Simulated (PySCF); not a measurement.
Unrelated species, one level of theory. Computed with TDDFT PBE0/def2-SVPD, vertical, gas phase, core orbitals frozen in the response in PySCF. Geometries: GFN2-xTB; one conformer of each isolated species. Triplets are in the Tamm–Dancoff approximation. Ions are computed without counter-ions or solvent.

Question: Rank by computed HOMO energy, lowest first.
A. `CC(C)[SiH2][PH3+]`
B. `CC(C)O[SiH2]O`
C. `CC([SiH2]O)C`
D. `C/C=C(\C)Cl`

Answer: A (-12.89 eV), B (-8.03 eV), C (-7.82 eV), D (-6.96 eV).

```
           SMILES  HOMO (eV)  T1 (eV)  gap (eV)  first f ≥ 0.01 (nm)  S1 (eV)    S1 mainly
CC(C)[SiH2][PH3+]     -12.89     5.92      7.50                  178     6.24    H→L (98%)
    CC(C)O[SiH2]O      -8.03     6.75      8.41                  155     7.06    H→L (93%)
     CC(C)[SiH2]O      -7.82     6.45      7.98                  150     6.69    H→L (97%)
      C/C=C(\C)Cl      -6.96     4.19      7.21                  185     6.23  H→L+1 (59%)
```

H and L stand for HOMO and LUMO.

Without π bonds the low states are Rydberg-like; a valence basis with one diffuse set may place them up to an eV too high.

Cost: 4 timed runs behind this (TDDFT PBE0/def2-SVPD; inputs of 12 to 17 atoms) took 22 to 72 s of wall time each, on one thread of AMD EPYC 7R13 or Arm Neoverse N1 (where recorded). Some hosts were shared with other jobs.
